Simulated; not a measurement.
The structure below was handed to an optimiser as a first guess. InH2, start shape: linear.

```xyz
3

In     0.0000     0.0000     0.0000
H      0.0000     0.0000     1.7525
H      0.0000     0.0000    -1.7525
```
Charge 0, spin multiplicity 2.

Task: What does the optimisation end at, by frozen-core CCSD(T)/def2-TZVP with def2 ECPs, unrestricted?

Result: After 4 energy evaluations the energy has fallen by 2.12 kcal/mol and the intended bonds are there, in a shape that is linear. The end point (D∞h): first-order saddle, 1084i cm⁻¹. The lowest imaginary mode moves mainly H2, H3. The symmetry of the start probably held the run here.
Pushed off the saddle, the structure relaxes by a further 16.4 kcal/mol and now the bonds are those of the previous point, in a shape that is bent, 121° (now against before: H–In 1.75 against 1.67 Å; sorted bond angles differing by up to 59°). The end point (C2v): minimum.

Final geometry:
```xyz
3

In    -0.4458     0.0000     0.0000
H      0.4211     0.0000     1.5211
H      0.4211     0.0000    -1.5211
```

At the end point <S²> of the reference = 0.76. Frozen orbitals beyond the core potentials: 4. Spin–orbit coupling is left out, which matters for heavy atoms. At the first point: This linear structure has bending modes that are not degenerate, as happens for one component of a Π or Δ state; one real determinant describes such a state only in part. At the first point: The multiplicity was held at 2; other spin states were not compared, and one may lie lower. Bonds are judged by distance (1.2 times the sum of covalent radii, 1.32 for bridging hydrogen, 1.5 where pieces are held stiffly; atoms across a flat four-ring of two O, N, S or halogen bridges, and doubly bridged s-block atoms, are not joined).
